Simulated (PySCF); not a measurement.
## Zn4O(carboxylate)6: computed trends

3 gas-phase species were relaxed and their properties computed with PBE0-D3(BJ)/def2-SVP // PBE-D3(BJ)/def2-SVP (PySCF). The level after // gave the geometry. Delta-SCF ions had no search for a lower state. 

Orbital energies are measured against the vacuum level. The ionisation energy is E(N − 1) − E(N) at the parent's geometry.

A: Zn4O(CF3CO2)6 (47 atoms, charge 0, multiplicity 1)
B: Zn4O(CH2=C(CH3)CO2)6 (71 atoms, charge 0, multiplicity 1)
C: Zn4O(CH2=C(CH3)CO2)5(CF3CO2) (67 atoms, charge 0, multiplicity 1)

| species | HOMO (eV) | LUMO (eV) | HOMO–LUMO gap (eV) | vertical ionisation energy (Delta-SCF) (eV) |
|---|---|---|---|---|
| A | -9.82 | -1.96 | 7.86 | 11.06 |
| B | -7.55 | -1.15 | 6.41 | 8.48 |
| C | -7.68 | -1.31 | 6.37 | 8.65 |

The HOMO runs from -9.82 eV (A) to -7.55 eV (B), a spread of 2.27 eV. The LUMO runs from -1.96 eV (A) to -1.15 eV (B), a spread of 0.81 eV. The HOMO–LUMO gap runs from 6.37 eV (C) to 7.86 eV (A), a spread of 1.49 eV. The vertical ionisation energy (Delta-SCF) runs from 8.48 eV (B) to 11.06 eV (A), a spread of 2.58 eV. The vertical ionisation energy (Delta-SCF) plus ε(HOMO) averages 1.05 eV, a measure of how far orbital energies of this functional are from removal energies.

PBE-D3(BJ)/def2-SVP (PySCF) minus the first level at the same geometries, species by species (eV):

| species | HOMO–LUMO gap |
|---|---|
| A | -2.68 |
| B | -2.13 |
| C | -2.10 |

The mean shift of the HOMO–LUMO gap is -2.30 eV.

Limits: lone species in the gas phase, one start for each with no search for lower structures at the DFT level, an assumed multiplicity for some, no frequency check at the DFT level, no zero-point, thermal or spin–orbit terms unless named.

Codes: PySCF.
